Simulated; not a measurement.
The numbers below are computed, except where a source is named.
All-electron atom: the berkelium ion Bk47+ in [Kr] 4d10 4f4 (the NIST ground configuration). Code: a radial shooting solver on a logarithmic mesh with Libxc functionals. Model: scalar-relativistic Kohn-Sham, PBE, spin-unpolarised, spherical densities, point nucleus.

Unscreened Slater integrals over Kohn-Sham orbitals (eV).

integral    value
F0(4f,4f)  87.809
F2(4f,4f)  47.127
F4(4f,4f)  30.919
F6(4f,4f)  22.678
F0(4f,4d)  83.293
F2(4f,4d)  41.471
F4(4f,4d)  26.919
G1(4f,4d)  41.896
G3(4f,4d)  29.136
G5(4f,4d)  21.480
F0(4f,4p)  83.538
F2(4f,4p)  42.135
G2(4f,4p)  33.099
G4(4f,4p)  24.403
F0(4f,4s)  86.659
G3(4f,4s)  30.945
F0(4d,4d)  80.852
F2(4d,4d)  41.171
F4(4d,4d)  28.019
F0(4d,4p)  80.977
F2(4d,4p)  41.437
G1(4d,4p)  51.674
G3(4d,4p)  33.048
F0(4d,4s)  83.535
G2(4d,4s)  41.578
F0(4p,4p)  81.327
F2(4p,4p)  42.275
F0(4p,4s)  83.850
G1(4p,4s)  55.826
F0(4s,4s)  86.758

Derived for the open shells (J is the average intra-shell exchange parameter used in DFT+U). 4f: F4/F2 = 0.656, F6/F2 = 0.481, J = (286 F2 + 195 F4 + 250 F6)/6435 = 3.913 eV.

Run time: the calculation behind this needed 0.12 s (wall time) on one thread (processor not recorded).
